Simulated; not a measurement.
Reactions of `CC(Cl)=[CH][AlH2]`.

Program: an electronic-structure code. Geometries: PBE0-D4/def2-TZVP. ΔE: electronic, gas phase. CCSD(T)/CBS is the MP2 limit (def2-TZVPP, def2-QZVPP) plus CCSD(T) − MP2 in def2-TZVPP, frozen cores. This one scheme is used for every species. Double bonds are as drawn, so ΔE can hold a change between cis and trans. Triplets are unrestricted, without spin–orbit coupling. Elements past krypton have def2 core potentials. For Ge, In outer-core shells are correlated without core-valence functions, which leaves a few kJ/mol of doubt a bond. Scalar relativity is left out up to krypton. Each species was taken in one conformer, which may not be the lowest.

```
                                                                        reaction  MP2/CBS(def2) (eV)  CCSD(T)/CBS(def2) (eV)
`C/C(Cl)=[CH]\[AlH2]` + `Cl[SiH2][GeH3]` → `[AlH2][SiH2][GeH3]` + `C/C(Cl)=C\Cl`                1.77                    1.65
           `C/C(Cl)=[CH]\[AlH2]` + `SB(Cl)Cl` → `CSB(Cl)Cl` + `[AlH2]/[CH]=C/Cl`                0.20                    0.19
                       `C/C(Cl)=[CH]\[AlH2]` + NH₃ → `N/C(Cl)=[CH]/[AlH2]` + CH₄                0.02                    0.04
                              `C/C(Cl)=[CH]\[AlH2]` + H₂ → `C=C(C)Cl` + `[AlH3]`                0.10                    0.02
                            `C/C(Cl)=[CH]\[AlH2]` + H₂ → `C/C=[CH]/[AlH2]` + HCl               -0.54                   -0.64
     `C/C(Cl)=[CH]\[AlH2]` + `[OH][InH][Cl]` → `[AlH2][InH][Cl]` + `C/C(Cl)=C\O`                0.96                    0.84
                                   `C/C(Cl)=[CH]\[AlH2]` → `C=[C](Cl)[AlH][CH3]`               -0.23                   -0.26
    `C/C(Cl)=[CH]\[AlH2]` + `F[Si](F)(F)F` → `F[Si](F)(F)[AlH2]` + `C/C(Cl)=C/F`                2.94                    2.74
         `C/C(Cl)=[CH]\[AlH2]` + `NC[SiH2]N` → `NC[SiH2][NH][AlH2]` + `C=C(C)Cl`               -0.92                   -0.93
                  `C/C(Cl)=[CH]\[AlH2]` → `[AlH2]/[CH]=C/Cl` + `[CH2]` (triplet)                4.85                    4.68
```

Largest T1 diagnostic: 0.015, for `[OH][InH][Cl]`.

Wall-clock times of runs on species here (2 to 14 atoms): PBE0-D4/def2-TZVPP single point (25 runs), 0.05 to 4.5 s each on 2 to 4 threads; MP2/def2-QZVPP single point (18 runs), 5.5 to 36 s each on 2 to 4 threads; PBE0-D4/def2-TZVP relaxation (25 runs), 0.15 s to 3.1 min each on 2 to 4 threads, plus one NVIDIA H100 GPU for one of the runs; PBE0-D4/def2-TZVP vibrational analysis (18 runs), 0.15 s to 2.7 min each on 2 to 4 threads. They ran on various AMD EPYC, Arm Neoverse and Intel Xeon processors (where recorded). Some hosts and some GPUs were shared, and the program was a development build.
